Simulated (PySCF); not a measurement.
Compound: C3H4GeO.
SMILES: `[C](C#C)(=O)[GeH3]`

The closed-shell ground state was solved at several levels (PySCF, density fitting, gas phase). Geometry: GFN2-xTB; no solvent, vibrations or thermal averaging. The calculation is non-relativistic and has no spin–orbit coupling, an omission that weighs most on germanium.

| level | basis functions | HOMO (eV) | LUMO (eV) | gap (eV) | dipole (D) |
| --- | --- | --- | --- | --- | --- |
| wB97X-D/def2-SVPD | 153 | -9.33 | -0.59 | 8.74 | 2.94 |
| B3LYP/pcJ-1 (pcSseg-1 on Ge) | 189 | -7.18 | -2.50 | 4.68 | 2.85 |

Q: What might PBE0/pcSseg-1 (129 basis functions) give for the same quantities?

A: HOMO -7.43 eV, LUMO -2.30 eV, gap 5.13 eV, dipole 2.85 D.

Q: Over all these levels, which gives the widest orbital gap and which the narrowest?

A: wB97X-D/def2-SVPD (range-separated hybrid) has the widest, 8.74 eV, and B3LYP/pcJ-1 (pcSseg-1 on Ge) (global hybrid, 20 % exact exchange) the narrowest, 4.68 eV. Functional and basis both differ between the two, so the spread mixes both effects.

Q: How far do the dipole and the HOMO energy spread over the levels?

A: The dipole runs from 2.85 to 2.94 D (mean 2.88 D) and the HOMO from -9.33 to -7.18 eV.

Time and hardware: 3 timed runs behind this (inputs of 9 atoms) needed 21 to 71 s of wall time each, on one thread of Arm Neoverse N1. For example: PBE0/pcSseg-1 NMR shielding, 21 s; TDDFT wB97X-D/def2-SVPD, 33 s. This isn't a like-for-like benchmark. The hosts were shared with other jobs, which can slow a run.
